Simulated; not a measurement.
Results of a calculation; reference values are marked as such.
Pu63+, 31 electrons, occupied as [Ar] 3d10 4s2 4p1.

Level of theory: Dirac Kohn-Sham, PBE, spin-unpolarised, spherical densities, point nucleus; open shells are shared between the two j in proportion to 2j + 1 (a radial shooting solver on a logarithmic mesh with Libxc functionals).

Energy parts (eV):
total: -714190.28
kinetic: 907077.47
electron-nucleus: -1724666.43
Hartree: 112731.70
exchange-correlation: -9333.01

Orbitals (lengths in bohr, moments of r in powers of bohr; r(max) is where P^2 peaks; r(90%) holds 90 % of the orbital's charge):
orbital,occ.,eigenvalue (eV),r(90%),r(max),<1/r>
1s1/2,2,-126076.3,0.0245,0.007793,128.1
2s1/2,2,-26889.08,0.0864,0.04687,32.58
2p1/2,2,-26095.16,0.0747,0.03326,32.43
2p3/2,4,-21809.80,0.0885,0.04243,23.42
3s1/2,2,-9539.077,0.206,0.1313,12.05
3p1/2,2,-9192.244,0.198,0.1213,11.92
3p3/2,4,-8155.480,0.222,0.1388,9.543
3d3/2,4,-7636.102,0.197,0.1062,9.417
3d5/2,6,-7424.516,0.203,0.1108,8.948
4s1/2,2,-4712.094,0.392,0.2754,5.846
4p1/2,0.333333,-4559.510,0.388,0.2693,5.762
4p3/2,0.666667,-4194.888,0.421,0.2959,4.919
4d3/2,0,-3972.966,0.408,0.2773,4.807
4d5/2,0,-3897.112,0.417,0.2843,4.639
5s1/2,0,-2806.485,0.640,0.4808,3.442

The highest occupied level is 4p3/2 at -4194.9 eV. For comparison, the ionisation energy in NIST's Atomic Spectra Database is 4585 eV (theoretical). In exact Kohn-Sham theory the highest level is minus the ionisation energy; the functional's error, spin-orbit coupling or QED terms that a run lacks, the filling of open shells and the uncertainty of a tabulated value can all part the two. Summed over all electrons, <r^2> = 0.6793 bohr^2, which gives a Langevin (diamagnetic) susceptibility term of -0.538 x 10^-6 cm^3/mol.

Beside tabulated values, note that spin-unpolarised runs miss the spin-polarisation part of the exchange energy of open shells.

The run behind this took 0.14 s on one thread of Arm Neoverse N1. The host was shared, so the time is rough.
